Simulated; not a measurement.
Energy difference 2 R1 → P1, each structure at its B3LYP-D3(BJ)/def2-TZVP stationary point, reached from a drawn start (curvature not checked).
R1, HF (SMILES F) (charge 0, multiplicity 1):
```
atom   x (Å)   y (Å)    z (Å)
----  ------  ------  -------
F     0.0000  0.0000   0.4622
H     0.0000  0.0000  -0.4622
```
P1, F2H2 (SMILES F.F) (charge 0, multiplicity 1, Z-matrix in Å and degrees):
```
F
H 1 0.9278
H 1 1.8046 2 113.20
F 3 0.9318 1 165.29 2 0.00
```

P less R. No zero-point or thermal terms. One arrangement of each flexible species, with no search for the lowest. No counterpoise correction.

Run with an electronic-structure code (Gaussian orbitals). Each number belongs to the level named beside it.

Q: One of these levels gives -15.1 kJ/mol for the reaction energy. Which one is it?
A) revPBE/def2-TZVPPD
B) PBE0/def2-TZVPPD
C) HF/aug-cc-pVDZ
D) CAM-B3LYP/def2-TZVPPD

A: C, HF/aug-cc-pVDZ. The others give -13.3 (revPBE/def2-TZVPPD), -19.4 (PBE0/def2-TZVPPD), -21.5 (CAM-B3LYP/def2-TZVPPD)

The program is a first-principles code.
